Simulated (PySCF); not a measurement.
C4H16Al2N2, neutral, multiplicity 1.

```xyz
24

Al    -1.3938     0.0000     0.0036
Al     1.3938     0.0000     0.0036
N      0.0000    -1.3935    -0.0002
C      0.0000    -2.2292    -1.2130
C      0.0000    -2.2371     1.2072
H     -0.8946    -2.8756    -1.2490
H      0.8946    -2.8756    -1.2490
H      0.0000    -1.5970    -2.1126
H      0.8946    -2.8838     1.2389
H     -0.8946    -2.8838     1.2389
H      0.0000    -1.6107     2.1108
H     -2.1663     0.0000    -1.3916
H     -2.1580     0.0000     1.4033
N      0.0000     1.3935    -0.0002
C      0.0000     2.2292    -1.2130
C      0.0000     2.2371     1.2072
H      0.8946     2.8756    -1.2490
H     -0.8946     2.8756    -1.2490
H      0.0000     1.5970    -2.1126
H     -0.8946     2.8838     1.2389
H      0.8946     2.8838     1.2389
H      0.0000     1.6107     2.1108
H      2.1663     0.0000    -1.3916
H      2.1580     0.0000     1.4033
```
Charge 0, spin multiplicity 1.

The structure is a stationary point at ωB97X-D3(BJ)/def2-SVP. The isomer is the one that the SMILES or the coordinates give; other isomers of the formula were not compared.

Computed with PBE0/pcSseg-1 (PySCF). Non-relativistic, no solvent.

### Question
Give the absolute GIAO shielding of each atom: isotropic value and principal components (ppm). (The exact figures need the calculation; the answer reports its results.)

### Answer

```csv
atom,σ(iso),σ11,σ22,σ33,span
Al1,404.9,364.2,382.9,467.5,103.3
Al2,404.9,364.2,382.9,467.5,103.3
N3,242.5,228.5,230.5,268.3,39.8
C4,138.9,119.6,122.0,175.0,55.4
C5,138.9,119.6,122.1,175.1,55.5
H6,29.0,24.9,26.5,35.5,10.7
H7,29.0,24.9,26.5,35.5,10.7
H8,28.3,23.8,26.8,34.2,10.3
H9,29.0,24.9,26.5,35.5,10.7
H10,29.0,24.9,26.5,35.5,10.7
H11,28.3,23.8,26.8,34.2,10.3
H12,27.3,24.6,25.9,31.5,6.9
H13,27.3,24.6,25.9,31.5,6.9
N14,242.5,228.5,230.5,268.3,39.8
C15,138.9,119.6,122.0,175.0,55.4
C16,138.9,119.6,122.1,175.1,55.5
H17,29.0,24.9,26.5,35.5,10.7
H18,29.0,24.9,26.5,35.5,10.7
H19,28.3,23.8,26.8,34.2,10.3
H20,29.0,24.9,26.5,35.5,10.7
H21,29.0,24.9,26.5,35.5,10.7
H22,28.3,23.8,26.8,34.2,10.3
H23,27.3,24.6,25.9,31.5,6.9
H24,27.3,24.6,25.9,31.5,6.9
```
